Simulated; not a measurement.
Ideal-gas functions of H₄NO₂Y, SMILES `[NH2][Y]([OH])[OH]` at 298.15 K and 1 bar, from a frequency run at PBE0-D4/def2-TZVP.

Molar mass 138.94 g/mol, point group C2v (symmetry number 2), electronic degeneracy 1, moments of inertia 110.768, 120.478, 231.246 u Å². Harmonic wavenumbers (cm⁻¹, unscaled): 59, 124, 130, 264, 320, 357, 416, 417, 425, 529, 560, 609, 621, 1553, 3535, 3620, 4002, 4002.

Use S(trans) = R[1.5 ln M + 2.5 ln T − 1.1517]; rotational temperatures θ = 24.2544 K / I; S(rot) = R[ln(√π/σ · √(T³/θAθBθC)) + 1.5]; for each mode x = 1.438777 ν̃/T, S = R[x/(eˣ − 1) − ln(1 − e⁻ˣ)] and H = RT x/(eˣ − 1); 1 cm⁻¹ = 0.0119627 kJ/mol; R = 8.31446 J/(mol·K).

Q: By hand: the entropy, in J/(mol·K).

A: Translation 170.4. Rotation: θ = 0.219, 0.2013, 0.1049 K, giving 104.9. Vibration, mode by mode: 18.79, 12.71, 12.33, 6.84, 5.48, 4.75, 3.79, 3.77, 3.66, 2.47, 2.19, 1.82, 1.74, 0.04, 0.00, 0.00, 0.00, 0.00, in all 80.4. Electronic 0.0. Sum 355.7 J/(mol·K).

Q: By hand: H − E and G − E in kJ/mol, counted from the electronic energy.

A: Zero-point energy ½ × 21543 × 0.0119627 = 128.9; thermal vibration 13.0; translation, rotation and pV give 4 RT = 9.9. H − E = 151.8 kJ/mol, and G − E = 151.8 − 298.15 × 355.7/1000 = 45.7 kJ/mol.

Vibration gives 23 % of the entropy, 43.8 J/(mol·K) of it from the modes under 150 cm⁻¹: soft modes count most, and the harmonic formula is weakest for them. The sum counts one conformer and one mirror image; others add a mixing term.

Wall-clock times of runs on this molecule (8 atoms): PBE0-D4/def2-TZVP relaxation, 29 s; PBE0-D4/def2-TZVP vibrational analysis, 69 s. They ran on 4 threads (processor not recorded). The program was a development build.
